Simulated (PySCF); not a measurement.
C$_{3}$H$_{8}$B, doublet, at a GFN2-xTB geometry.

PySCF was given this input:
```python
from pyscf import gto, scf, dft

mol = gto.M(
    atom='''
C    -0.26820563    1.49953946    0.44604788
B    -0.01277499    0.07989247    0.02288580
C     1.46242388   -0.51063002    0.01113336
C    -1.21635142   -0.85944276   -0.41893968
H    -1.12464021    2.07346567    0.12608431
H     0.38611763    2.05334733    1.10212660
H     1.48209708   -1.54982332    0.33326840
H     2.15045462    0.05551019    0.63420997
H     1.86850661   -0.49764805   -0.99999541
H    -2.05209720   -0.29724337   -0.82914460
H    -0.91067401   -1.60495894   -1.14954611
H    -1.60309058   -1.40891194    0.43911857
''',
    basis='aug-pcseg-1',
    spin=1,
    verbose=4,
)

mf = dft.UKS(mol)
mf.xc = 'camb3lyp'
mf = mf.density_fit(auxbasis='def2-universal-jkfit')
mf.kernel()
```

Q: Estimate the number of basis functions that DF-CAMB3LYP/aug-pcseg-1 run with PySCF returns for this input.

A: 164

Q: What is the nuclear repulsion energy, which depends on the geometry alone and not on the functional or basis?

A: 105.4775 Eh

Q: Give the Mulliken (on the basis functions themselves) charges in atom order at the level DF-CAMB3LYP/aug-pcseg-1.

A: C1 -0.53, B2 1.13, C3 -0.79, C4 -0.80, H5 0.12, H6 0.12, H7 0.16, H8 0.14, H9 0.07, H10 0.15, H11 0.16, H12 0.07

Mulliken charges depend strongly on the basis, above all with diffuse functions as here, so their size is no measure of the real charge transfer. They belong to the state on which the SCF converged, which isn't shown to be the lowest.
